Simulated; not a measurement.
Isomers of CH4B5N²⁻ (singlet), relaxed with PBE0-D4/def2-SVPD; total energies from the program at ωB97M-V/def2-TZVPD.

```
isomer                      description  energy (Eh)
     A  [closo-2-(CN)B5H4]2- (CH₄B₅N²⁻)   -219.43219
     B  [closo-1-(CN)B5H4]2- (CH₄B₅N²⁻)   -219.43598
```

A multiply charged anion in the gas phase is held together partly by the finite basis.

A: The highest occupied level of the charge -2 singlet lies above zero (up to 1.33 eV). The electron is either unbound and held by the finite basis, or the level is raised by self-interaction error. B: The highest occupied level of the charge -2 singlet lies above zero (up to 1.28 eV). The electron is either unbound and held by the finite basis, or the level is raised by self-interaction error.

Work out the relative energies (1 Eh = 2625.5 kJ/mol) and the Boltzmann populations at 800 K from electronic energies alone (R = 8.314 J/mol/K).

ΔE: A 10.0, B 0.0 kJ/mol. RT = 6.65 kJ/mol. Factors exp(−ΔE/RT): A 0.222, B 1; sum 1.222. Populations: A 18.2 %, B 81.8 %. Zero-point energy, vibrational entropy and symmetry numbers are left out and can shift these; an error of 4 kJ/mol changes a ratio by a factor of 1.8. Over the other density-functional and correlated levels in def2 sets, the gap between B and A ranges from 11 to 15 kJ/mol.

Time and hardware: two timed runs behind this (wB97M-V/def2-TZVPD single point; inputs of 11 atoms) took 14 s of wall time each, on 4 threads of Arm Neoverse V2. Launch command: `dft run in.yaml --threads 4 --pin off --events-out ev --progress --plain --max-ram 4787MiB`. The hosts were shared, so the times are rough. The program was a development build.
